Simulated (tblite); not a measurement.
C₉H₁₁BO₃.
Numbering: `[CH3:1][O:2][C:3]1=[CH:4][C:5](=[O:6])[C:7]([B:8]([CH3:9])[CH3:10])=[CH:11][C:12]1=[O:13]` (hydrogens: H14, H15, H16 on C1; H17 on C4; H18, H19, H20 on C9; H21, H22, H23 on C10; H24 on C11)

Cartesian coordinates in Å at the GFN2-xTB level; atoms count from 1:
```
atom  x, y, z in Å
C1     4.2743    0.2796    0.6450
O2     3.4407   -0.3422   -0.3065
C3     2.1165   -0.2119   -0.1888
C4     1.4546    0.4670    0.7706
C5     0.0047    0.5548    0.8197
O6    -0.5629    1.1833    1.6993
C7    -0.7636   -0.1518   -0.2509
B8    -2.3260   -0.0209   -0.1975
C9    -3.2115   -1.2897    0.0850
C10   -2.9495    1.4041   -0.4065
C11   -0.0899   -0.8234   -1.2015
C12    1.3661   -0.9260   -1.2759
O13    1.9403   -1.5459   -2.1468
H14    5.2934    0.0288    0.3575
H15    4.0728   -0.0963    1.6522
H16    4.1449    1.3658    0.6307
H17    1.9688    0.9899    1.5641
H18   -2.7103   -2.0562    0.6705
H19   -4.1566   -1.0507    0.5653
H20   -3.4588   -1.7438   -0.8756
H21   -2.5101    1.9462   -1.2415
H22   -4.0301    1.4135   -0.5182
H23   -2.7017    1.9823    0.4856
H24   -0.6176   -1.3367   -1.9945
```

Computed values, GFN2-xTB/tblite, gas phase, harmonic and unscaled. Errors from tens to a few hundred cm⁻¹ against measured bands are possible. One conformer, not necessarily the lowest. The optimisation stopped once no atom felt more than 0.01 eV/Å.

Lowest wavenumbers of the output (negative numbers stand for imaginary wavenumbers):
```
mode    cm-1
  1     -35.7
  2      26.4
  3      35.9
  4      82.4
  5     104.6
  6     120.0
  7     135.7
  8     138.8
  9     194.6
 10     204.0
 11     219.6
 12     231.1
 13     319.4
 14     346.7
 15     388.1
```

Q: Is this structure a minimum?

A: Not by this Hessian. 1 mode is imaginary beyond 20i (36i cm⁻¹), so at this level the point lies at or near a first-order saddle. The curvature is small, so loose convergence or finite differences may be the whole cause.

Q: Which atoms move in the imaginary mode?

A: 36i: H20 (methyl hydrogen) 40 %, H18 (methyl hydrogen) 31 %, H19 (methyl hydrogen) 25 %. These are shares of the mass-weighted motion.

Q: What is the remedy?

A: Step along that mode in both directions, optimise again with tighter thresholds and repeat the frequencies. The zero-point energy of this point (112.9 kcal/mol) counts the 65 real modes alone, and thermal corrections from it aren't those of a minimum.

The run took 1.4 s of wall time on Arm Neoverse V1, one thread (shared host). This covers the Hessian and the dipole derivatives.
